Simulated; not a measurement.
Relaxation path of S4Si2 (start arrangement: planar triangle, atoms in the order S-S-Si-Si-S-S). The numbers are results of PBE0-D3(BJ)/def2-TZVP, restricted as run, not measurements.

```xyz
6

S     -2.1998    -1.2722     0.0000
S      0.0000    -1.2722     0.0000
Si     2.1998    -1.2722     0.0000
Si     1.0999     0.6416     0.0000
S      0.0000     2.5334     0.0000
S     -1.0999     0.6416     0.0000
```
Charge 0, spin multiplicity 1.

Energy above the end point at the optimiser's evaluations (trial steps that it rejected included):

| evaluation | kcal/mol |
|---|---|
| 1 | 167.29 |
| 2 | 132.90 |
| 3 | 113.48 |
| 4 | 101.41 |
| 5 | 84.69 |
| 6 | 68.69 |
| 7 | 48.50 |
| 8 | 26.88 |
| 9 | 13.88 |
| 10 | 9.52 |
| 11 | 13.30 |
| 12 | 7.87 |
| 13 | 6.12 |
| 14 | 3.56 |
| 15 | 2.43 |
| 16 | 4.22 |
| 17 | 0.55 |
| 18 | 0.55 |
| 19 | 0.12 |
| 20 | 0.03 |
| 21 | 0.00 |
| 22 | 0.00 |
| 23 | 0.00 |

Distances along the way (Å):

```json
[
 {"evaluation": "1", "S2–Si4": "2.21", "S2–S6": "2.21", "S5–S6": "2.19"},
 {"evaluation": "5", "S2–Si4": "2.57", "S2–S6": "2.44", "S5–S6": "2.71"},
 {"evaluation": "9", "S2–Si4": "3.20", "S2–S6": "3.21", "S5–S6": "3.34"},
 {"evaluation": "14", "S2–Si4": "3.25", "S2–S6": "3.36", "S5–S6": "3.57"},
 {"evaluation": "18", "S2–Si4": "3.21", "S2–S6": "3.32", "S5–S6": "3.50"},
 {"evaluation": "23", "S2–Si4": "3.28", "S2–S6": "3.32", "S5–S6": "3.53"}
]
```

Outcome: the atoms rearrange to a network that is planar, 6 bonds (1 S with 1 neighbour, 3 S with 2 neighbours, 1 Si with 2 neighbours, 1 Si with 3 neighbours); minimum (Cs). The multiplicity was held at 1; other spin states were not compared, and one may lie lower. Another start of this set ends 33.8 kcal/mol lower at this level (S=[Si]1S[Si]2=[S][S]12; C1).
